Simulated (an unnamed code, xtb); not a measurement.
System: ReO, charge 0, multiplicity 4. The spin state was set by rule; other spins were not relaxed. SMILES: [O]=[Re]

Atoms: Re1, O2. Bonds: Re1-O2.

Optimised bond lengths (Å) and angles (degrees) at several levels: GFN-FF with xtb; GFN2-xTB with xtb; HF/def2-TZVP with the unnamed code; PBE/def2-TZVP with the unnamed code; r2SCAN/def2-TZVP with the unnamed code. The HF, PBE and r2SCAN runs are unrestricted, with ⟨S²⟩ = 5.02, 3.77 and 3.99 respectively. The HF solution is heavily spin-contaminated, so its bond length is not that of a pure quartet.

```
coordinate  GFN-FF  GFN2-xTB  HF/def2-TZVP  PBE/def2-TZVP  r2SCAN/def2-TZVP
----------  ------  --------  ------------  -------------  ----------------
Re1-O2       1.735     1.728         1.863          1.693             1.689
```
